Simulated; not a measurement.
Reactions of C6H18ClN3Zr (`C[N](C)[Zr]([Cl])([N](C)C)[N](C)C`).

Program: an electronic-structure code. Geometries: PBE0-D4/def2-TZVP. ΔE: electronic, gas phase. CBS: MP2 limit from def2 TZ/QZ plus the TZ coupled-cluster correction, frozen cores. DFT in def2-TZVPP. Elements past krypton have def2 core potentials. For Br, In, Mg, Zr outer-core shells are correlated without core-valence functions, which leaves a few kJ/mol of doubt a bond. Scalar relativity is left out up to krypton. Each species was taken in one conformer, which may not be the lowest.

| reaction | ωB97M-V (eV) | B97M-V (eV) | r2SCAN-D4 (eV) | RPA@PBE/def2-TZVPP (eV) |
| --- | --- | --- | --- | --- |
| `C[N](C)[Zr]([Cl])([N](C)C)[N](C)C` + `[F][Mg][SH]` → `C[N](C)[Zr]([F])([N](C)C)[N](C)C` + `[SH][Mg][Cl]` | -0.20 | -0.20 | -0.20 | -0.13 |
| `C[N](C)[Zr]([Cl])([N](C)C)[N](C)C` + `[Br][Zn][Br]` → `C[N](C)[Zr]([Cl])([Br])[N](C)C` + `C[N](C)[Zn][Br]` | 0.40 | 0.39 | 0.36 | 0.33 |
| `C[N](C)[Zr]([Cl])([N](C)C)[N](C)C` + `C[CH2][In]([OH])[Cl]` → `C[N](C)[Zr]([OH])([N](C)C)[N](C)C` + `C[CH2][In]([Cl])[Cl]` | -0.32 | -0.27 | -0.26 | -0.21 |
| `C[N](C)[Zr]([Cl])([N](C)C)[N](C)C` + `FB(F)Br` → `C[N](C)[Zr]([Cl])([Br])[N](C)C` + `CN(C)B(F)F` | -1.73 | -1.68 | -1.71 | -1.59 |

Question: Give the CCSD(T)/CBS values in the same order. (Best estimate.)

Answer: The calculation gave: -0.12, 0.42, -0.24, -1.71 eV.

Largest T1 diagnostic: 0.015, for `C[N](C)[Zr]([Cl])([N](C)C)[N](C)C`.

Wall times of runs on species here (3 to 30 atoms): PBE0-D4/def2-TZVPP single point (12 runs), 0.55 to 12 s each on 2 to 11 threads, plus one NVIDIA H100 GPU for 5 of the runs; CCSD(T)/def2-TZVPP single point (10 runs), 1.9 s to 5.6 min each on 2 to 11 threads, plus one NVIDIA H100 GPU for 5 of the runs. They ran on various AMD EPYC and Arm Neoverse processors (where recorded). Some hosts and some GPUs were shared with other jobs. The program was a development build.
